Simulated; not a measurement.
Reactions of C2H6OSSi (`CSC1O[SiH2]1`).

Computed with an electronic-structure code on PBE0-D4/def2-TZVP structures; ΔE is electronic, products minus reactants. CCSD(T)/CBS adds triple-zeta CCSD(T) − MP2 to the extrapolated MP2 energy (def2 sets, frozen cores). This one scheme is used for every species, atoms too. For atomizations the MP2-based limit and the directly extrapolated one differ by several kJ/mol either way, and by 10 to 25 for some Ge, Se and Sn compounds, so smaller differences from it don't rank the levels. Open shells (•) are unrestricted, without spin–orbit coupling. Spin–orbit coupling would lower the free atoms: a little for C, O, S, Si. Elements past krypton have def2 core potentials. Bonds to Ta are less sure, by a few kJ/mol each and by 10 to 20 or more in all where they break to atoms, as the def2 sets lack core-valence functions. Each species was taken in one conformer, which may not be the lowest.

(1) Order these by ΔE at CCSD(T)/CBS, lowest first. (Best estimate.)
A. `CSC1O[SiH2]1` + `CC[SiH2]S` → `CC[SiH2]SC` + `SC1O[SiH2]1`
B. `CSC1O[SiH2]1` → `S[SiH]1CCO1`
C. `CSC1O[SiH2]1` → `[SiH3]O/C=C\S`
D. `CSC1O[SiH2]1` + `[NH2][Ta]([OH])([F])=[S]` → `C[O][Ta]([NH2])([F])=[S]` + `SC1O[SiH2]1`
E. `CSC1O[SiH2]1` → `[CH2]` (triplet) + `SC1O[SiH2]1`
F. `CSC1O[SiH2]1` → 2 C• + 6 H• + O• + S• + Si•
G. `CSC1O[SiH2]1` → `CC1(O)[SiH2]S1`

Largest T1 diagnostic: 0.020, for `[NH2][Ta]([OH])([F])=[S]`.

## Answers

(1) B (-47.5 kcal/mol), C (-14.4 kcal/mol), G (-10.2 kcal/mol), A (+3.4 kcal/mol), D (+10.9 kcal/mol), E (+104.5 kcal/mol), F (+942.7 kcal/mol).

Wall-clock times of runs on species here (3 to 15 atoms): PBE0-D4/def2-TZVP relaxation (10 runs), 2.4 to 40 s each on 2 to 4 threads, plus one NVIDIA H100 GPU for 2 of the runs; PBE0-D4/def2-TZVP vibrational analysis (7 runs), 1.9 s to 2.9 min each on 2 to 4 threads, plus one NVIDIA H100 GPU for one of the runs. They ran on various AMD EPYC, Arm Neoverse and Intel Xeon processors. The hosts and some GPUs were shared, and the program was a development build.
